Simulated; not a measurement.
Candidate structures and what became of them. H4NSi, drawn as [NH][SiH3]. Multiplicity 2 throughout.

Start A:

```xyz
6

N     -1.0335    -0.7635     0.0000
Si     0.4141     0.0723     0.0000
H     -1.9058    -0.2600     0.0000
H      1.6944     0.8114     0.0000
H      1.1507    -1.2036     0.0000
H     -0.3198     1.3434     0.0000
```
Charge 0, spin multiplicity 2.

Method: PBE/def2-TZVP, unrestricted as run.

|  | start | first stationary point | final structure | point group; torsions H3-N1-Si2-H4 (°) | ΔE (kcal/mol) |
|---|---|---|---|---|---|
| A | flat 2D drawing taken as the geometry | first-order saddle (Cs; mode on H; against the end: H–Si 1.50/1.53/1.66 against 1.49/1.50 Å; N–Si 1.66 against 1.76 Å; sorted bond angles differing by up to 66°; H–N–Si–H torsions 0/180° against 32/88/156°, perhaps another electronic state) | same bonds | C1; -32 | 0.0 |
| B | torsions set: H3-N1-Si2-H4 = 120 deg | minimum | same bonds | C1; 88 | 0.0 |
| C | reference geometry (rough xTB geometry) | minimum | same bonds | C1; -88 | 0.0 |
| D | torsions set: H3-N1-Si2-H4 = 90 deg | minimum | same bonds | C1; 89 | 0.0 |
| E | torsions set: H3-N1-Si2-H4 = -60 deg | minimum | same bonds | C1; -88 | 0.0 |
| F | torsions set: H3-N1-Si2-H4 = 180 deg | minimum | same bonds | C1; -155 | 0.0 |
| G | torsions set: H3-N1-Si2-H4 = 60 deg | minimum | same bonds | C1; 88 | 0.0 |
| H | torsions set: H3-N1-Si2-H4 = 0 deg | minimum | same bonds | C1; 32 | 0.0 |

A symmetric start tends to keep its symmetry and may stop on a saddle point; such points were followed down their imaginary modes. ΔE is the electronic energy of the final structure above the lowest one found. Bonds are judged by distance (1.2 times the sum of covalent radii, 1.32 for bridging hydrogen, 1.5 where pieces are held stiffly; atoms across a flat four-ring of two O, N, S or halogen bridges, and doubly bridged s-block atoms, are not joined). These are local relaxations, not a global search.
